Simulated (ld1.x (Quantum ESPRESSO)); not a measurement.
## Pseudopotential generation for Cr (Z = 24): TM, PBE, scalar-relativistic.

chromium (Cr), norm-conserving Troullier–Martins (Kleinman–Bylander form), made with ld1.x (Quantum ESPRESSO) 7.5 (PBE, scalar-relativistic). Core [Ar], reference 3d5 4s1 4p0. Waves: 4p (bound, empty): rc 3.60 bohr; 3d (bound): rc 2.10 bohr; 4s (bound): rc 2.85 bohr. Local part: the s channel. Core correction: Bessel-smoothed model core, default radius (core density twice the valence density).

Estimate the cutoffs (Ry, on a coarse ladder) from which the occupation-weighted sum of valence levels, in a spherical-Bessel basis at the reference potential, stays within 10 and 1 mRy of its value at 400 Ry.

55 Ry and 90 Ry.

Does the potential have ghost states?

No extra level below or beside the all-electron valence levels (p, d, s, f tested).

Which valence shell sets the plane-wave cutoff?

3d: its level needs 60 Ry to come within 1 mRy, against 12 Ry for 4s.

Tests: 3d5 4s0 4p0; 3d4 4s0 4p0; 3d3 4s0 4p0; 3d6 4s0 4p0; 3d4 4s1 4p1; 3d5 4s0 4p1; 3d5.5 4s0.5 4p0. Which has the largest error in its energy relative to the reference configuration, and how large is it?

3d3 4s0 4p0, with -1039 meV (all-electron minus pseudo) on +53.70 eV.

Time and hardware: the run behind this took 1.1 s (wall time) on one thread (processor not recorded).
